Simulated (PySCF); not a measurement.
niobium atom (Nb), sextet (core potentials on Nb).

PySCF was given this input:
```python
from pyscf import gto, scf

mol = gto.Mole()
mol.atom = '''
    Nb    0.00000000    0.00000000    0.00000000
'''
mol.basis = 'def2-svp'
mol.ecp = {'Nb': 'def2-svp'}
mol.spin = 5
mol.verbose = 4
mol.build()

mf = scf.UHF(mol)
mf.kernel()
mf.analyze()
```

Task: Give the number of basis functions at the level HF/def2-SVP (PySCF).

Result: 31

Task: Estimate the HOMO energy that HF/def2-SVP returns for this input.

Result: -6.25 eV

These values belong to the state on which the SCF converged, which isn't shown to be the lowest.
